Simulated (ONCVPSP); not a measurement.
**Pseudopotential generation for radium (Ra): ONCV, PBE, scalar-relativistic.**

radium, optimised norm-conserving Vanderbilt (ONCV), made with ONCVPSP 4.0.1 (PBE, scalar-relativistic). Core [Xe] 4f14 5d10, reference 6s2 6p6 7s2. Waves: 6s+7s: rc 2.30 bohr, ncon 3, nbas 6, qcut 5.3 1/bohr, 4 projectors, debl 2.9 Ha; 6p: rc 2.75 bohr, ncon 3, nbas 6, qcut 4 1/bohr, 2 projectors, debl 2 Ha; d scattering state at 0.22 Ha: rc 2.30 bohr, ncon 4, nbas 9, qcut 4.7 1/bohr, local. Local part: the d channel. Core correction: Teter function, fcfact 3, rcfact 1.35.

In the d channel the program set the typed energies aside and used 0.050 Ha.

Poles of the logarithmic derivatives, all-electron (AE) and pseudo (PS). s: poles at -0.8, 4.5 (AE) and -0.8, 4.5 (PS) Ha. p: poles at -0.3, 3.3 (AE) and -0.3, 3.2 (PS) Ha. d: poles at -2.5, 2.0 (AE) and 1.8 (PS) Ha. Test radii: s 2.34, p 2.80, d 2.34 bohr.

- Cutoffs needed: 9.7 Ha and 11 Ha (the cutoffs (Ha) at which the residual kinetic energy of the hardest occupied pseudo-wave falls to 1 and 0.1 mHa per electron)
- Ghost test: no bound ghost flagged; GHOST(+) flagged for s at 316.2 eV
- Largest excitation error: -8.7 meV (all-electron minus pseudo) for 6s2 6p6 6d1 7s0, out of 4 test configurations
- rms error of d²Exc/dni dnj: 4.58 mHa without and 0.93 mHa with the model core

Time and hardware: the ONCVPSP run behind this took 6.5 s on one thread (processor not recorded).
